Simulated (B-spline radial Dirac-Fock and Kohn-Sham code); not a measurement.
## Subshell cross sections of Bk³⁺, photon energy 6910 eV

System: Bk³⁺, configuration 1s2 2s2 2p6 3s2 3p6 3d10 4s2 4p6 4d10 4f14 5s2 5p6 5d10 5f8 6s2 6p6.

The run's input, task.json:

```json
{"items": [{
  "Z": 97,
  "q": 3,
  "cfg": [[1, 0, 2], [2, 0, 2], [2, 1, 6], [3, 0, 2], [3, 1, 6], [3, 2, 10], [4, 0, 2], [4, 1, 6], [4, 2, 10], [4, 3, 14], [5, 0, 2], [5, 1, 6], [5, 2, 10], [5, 3, 8], [6, 0, 2], [6, 1, 6]],
  "A": 247,
  "rrms": 5.8153,
  "do": ["binding", "quiet", "photo", "scan"],
  "hv": [32.6, 40.81, 400, 2984.4, 5414.7, 6000, 6910.0, 15000, 22162.9, 38100.0, 43900.0, 46400.0, 66100.0, 67700.0, 100000, 197000.0]
}]}
```

Run with: `python xray_run.py task.json out`

Calculated with a radial atomic solver, using the independent-particle Dirac-Slater model, thresholds from Dirac-Fock. The asymmetry parameter β is from the dipole term alone. Kinetic energies are from the vacuum level. Open shells are spread statistically over j, without multiplet splitting.

```
subshell  electrons  binding (eV)  kinetic (eV)  σ (kb)     β
      3s          2        6590.1         319.9    9.16  1.63
   3p1/2          2        6183.7         726.3    13.7  1.10
   3p3/2          4        5021.2        1888.8    35.3  1.34
   3d3/2          4        4391.3        2518.7    43.3  1.12
   3d5/2          6        4165.6        2744.4    56.6  1.20
      4s          2        1791.1        5118.9    3.37  1.73
   4p1/2          2        1604.4        5305.6    4.46  1.68
   4p3/2          4        1290.6        5619.4    9.59  1.69
   4d3/2          4         995.6        5914.4    8.55  1.42
   4d5/2          6         939.0        5971.0    11.2  1.34
   4f5/2          6         548.7        6361.3    2.78  0.99
   4f7/2          8         533.8        6376.2    3.36  0.94
      5s          2         440.9        6469.1   0.981  1.75
   5p1/2          2         363.7        6546.3    1.19  1.72
   5p3/2          4         286.1        6623.9    2.41  1.73
   5d3/2          4         170.4        6739.6    1.75  1.45
   5d5/2          6         158.7        6751.3    2.25  1.35
   5f5/2       3.43         37.15        6872.8   0.193  0.98
   5f7/2       4.57         35.58        6874.4   0.228  0.93
      6s          2         91.42        6818.6   0.207  1.75
   6p1/2          2         66.06        6843.9   0.217  1.73
   6p3/2          4         52.39        6857.6   0.397  1.74
```

Branching ratios of the spin-orbit partners (statistical value in brackets): 3p 2.57 (2.00), 3d 1.31 (1.50), 4p 2.15 (2.00), 4d 1.31 (1.50), 4f 1.21 (1.33), 5p 2.02 (2.00), 5d 1.29 (1.50), 5f 1.18 (1.33), 6p 1.83 (2.00).
